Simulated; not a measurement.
Computed with an electronic-structure code on PBE0-D4/def2-TZVP structures; ΔE is electronic, products minus reactants. CCSD(T)/CBS is the MP2 limit (def2-TZVPP, def2-QZVPP) plus CCSD(T) − MP2 in def2-TZVPP, frozen cores. DFT in def2-TZVPP. B3LYP here is the variant with VWN-RPA as its local correlation; programs differ in this. For Ge, Se outer-core shells are correlated without core-valence functions, which leaves a few kJ/mol of doubt a bond. Scalar relativity is left out up to krypton. One conformer a species, not always the lowest.

`B[CH2][GeH2][SiH3]` + `C#CC[SeH]` → `B[CH2][GeH2][SeH]` + `C#CC[SiH3]`  (redistribution)

```csv
level,ΔE (eV)
PBE-D4,-0.83
B3LYP,-0.97
```

Question: What does CCSD(T)/CBS give? (Estimate.)

Answer: The calculation gave: -0.97 eV. The listed levels differ from it by 0.14, 0.00 eV.

Largest T1 diagnostic among the species: 0.012.

In def2-TZVPP, CCSD(T) changes the Hartree–Fock value by +0.28 eV (the triples alone add +0.04 eV) and MP2 changes it by +0.22 eV. From PBE to PBE0 (25 % exact exchange), in def2-TZVPP and without D4, ΔE moves by −0.08 eV.

CCSD(T)/CBS has its own doubt, a few kJ/mol and more with outer-core shells, so smaller differences from it don't rank the levels.

Wall times of runs on species here (8 to 13 atoms): PBE-D4/def2-TZVPP single point (4 runs), 2.1 to 3.5 s each; CCSD(T)/def2-TZVPP single point (4 runs), 52 s to 4.8 min each. They ran on 2 to 4 threads of various AMD EPYC and Arm Neoverse processors. The hosts were shared, so the times are rough. The program was a development build.
